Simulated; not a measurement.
`COC1[SiH2][SiH2]1` + NH₃ → `NC1[SiH2][SiH2]1` + CH₃OH  (substitution at a C–O bond)

Calculated with an electronic-structure code (gas phase, PBE0-D4/def2-TZVP geometries, no zero-point term in ΔE). CBS: MP2 limit from def2 TZ/QZ plus the TZ coupled-cluster correction, frozen cores. This one scheme is used for every species. DFT in def2-TZVPP. B3LYP here is the variant with VWN-RPA as its local correlation; programs differ in this. HSE06 is defined as in plane-wave codes. One conformer a species, not always the lowest.

| level | ΔE (kcal/mol) | difference from CCSD(T)/CBS |
| --- | --- | --- |
| LDA (SPW92) | 0.4 | 1.5 |
| PBE-D4 | 0.1 | 1.2 |
| revPBE-D4 | -0.1 | 1.0 |
| BLYP-D4 | 0.7 | 1.8 |
| r2SCAN-D4 | 0.2 | 1.3 |
| B3LYP-D4 | -0.2 | 0.9 |
| r2SCANh-D4 | -0.2 | 0.9 |
| r2SCAN0-D4 | -0.8 | 0.3 |
| BHLYP-D4 | -1.1 | 0.0 |
| CAM-B3LYP-D4 | -0.6 | 0.5 |
| ωB97X-V | -1.0 | 0.1 |
| ωB97M-V | -0.9 | 0.2 |
| B2PLYP | -0.9 | 0.2 |
| PBE-QIDH | -1.6 | -0.5 |
| PBE | -0.4 | 0.7 |
| revPBE | -0.8 | 0.3 |
| BLYP | -0.1 | 1.0 |
| r2SCAN | 0.0 | 1.1 |
| PBE0 | -1.5 | -0.4 |
| B3LYP | -0.9 | 0.2 |
| r2SCAN0 | -1.0 | 0.1 |
| HSE06 | -1.4 | -0.3 |
| BHLYP | -1.7 | -0.6 |
| CAM-B3LYP | -1.1 | 0.0 |
| LC-ωPBE | -2.2 | -1.1 |
| RPA@PBE/def2-TZVPP | -0.7 | 0.4 |
| HF/def2-SVP | -3.7 | -2.6 |
| MP2/def2-SVP | -2.2 | -1.1 |
| CCSD/def2-SVP | -2.2 | -1.1 |
| CCSD(T)/def2-SVP | -1.6 | -0.5 |
| HF/def2-TZVPP | -2.6 | -1.5 |
| MP2/def2-TZVPP | -1.2 | -0.1 |
| SCS-MP2/def2-TZVPP | -1.3 | -0.2 |
| CCSD(T)/def2-TZVPP | -0.7 | 0.4 |
| HF/def2-QZVPP | -2.5 | -1.4 |
| MP2/def2-QZVPP | -1.3 | -0.2 |
| SCS-MP2/def2-QZVPP | -1.5 | -0.4 |
| HF/CBS(def2) | -2.5 | -1.4 |
| MP2/CBS(def2) | -1.5 | -0.4 |
| CCSD/CBS(def2) | -1.7 | -0.6 |
| CCSD(T)/CBS | -1.1 | 0 |

Largest T1 diagnostic among the species: 0.013.

From BLYP to BHLYP (50 % exact exchange), in def2-TZVPP and without D4, ΔE moves by −1.6 kcal/mol. Leaving LDA and LC-ωPBE aside and taking each functional with its dispersion term where it has one, the values, not all of them listed here, spread over 2.5 kcal/mol, from PBE-QIDH to B97M-V. LDA lies +0.7 kcal/mol from PBE without D4.

CCSD(T)/CBS has its own doubt, a few kJ/mol and more with outer-core shells, so smaller differences from it don't rank the levels.

Wall-clock times of runs on species here (4 to 13 atoms): revPBE-D4/def2-TZVPP single point (4 runs), 0.56 to 3.3 s each; CCSD(T)/def2-SVP single point (4 runs), 0.51 to 4.7 s each; r2SCAN-D4/def2-TZVPP single point (4 runs), 1.4 to 8.5 s each; r2SCAN0-D4/def2-TZVPP single point (4 runs), 0.86 to 8 s each; PBE0-D4/def2-TZVP relaxation (4 runs), 2.4 to 61 s each; CCSD(T)/def2-TZVPP single point (4 runs), 1.6 s to 9.4 min each. They ran on 2 to 4 threads of various AMD EPYC, Arm Neoverse and Intel Xeon processors (where recorded). Some hosts were shared with other jobs. The program was a development build.
